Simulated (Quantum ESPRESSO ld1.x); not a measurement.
All-electron atom: Fm61+ in [Kr] 4d3. Calculated with ld1.x of Quantum ESPRESSO 7.5: Dirac Kohn-Sham, PBEsol, spin-unpolarised, spherical densities, point nucleus; open shells are shared between the two j in proportion to 2j + 1.

Radial electron density D(r) = 4 pi r^2 rho(r):

r (bohr),D(r) (e/bohr)
0.0007309,25.85
0.0009442,35.11
0.00122,47.11
0.001563,61.66
0.002019,79.75
0.002608,100.4
0.003342,121.6
0.004317,142.0
0.005577,157.3
0.007146,163.8
0.009231,160.2
0.01192,149.6
0.01528,141.8
0.01974,147.9
0.0255,170.7
0.03267,192.8
0.04221,190.4
0.05452,163.5
0.06987,152.2
0.09025,174.0
0.1157,174.8
0.1494,118.2
0.193,70.88
0.2473,65.02
0.3194,44.43
0.4126,13.04
0.5288,1.464
0.6831,0.04382
0.8823,0.0002692

D(r) has 3 maxima, at r = 0.00744, 0.0365, 0.103 bohr, and minima at 0.0159, 0.0666 bohr, inside which lie 2.12, 10.81 electrons.

Timing: the run behind this took 0.68 s of wall time on one thread (processor not recorded).
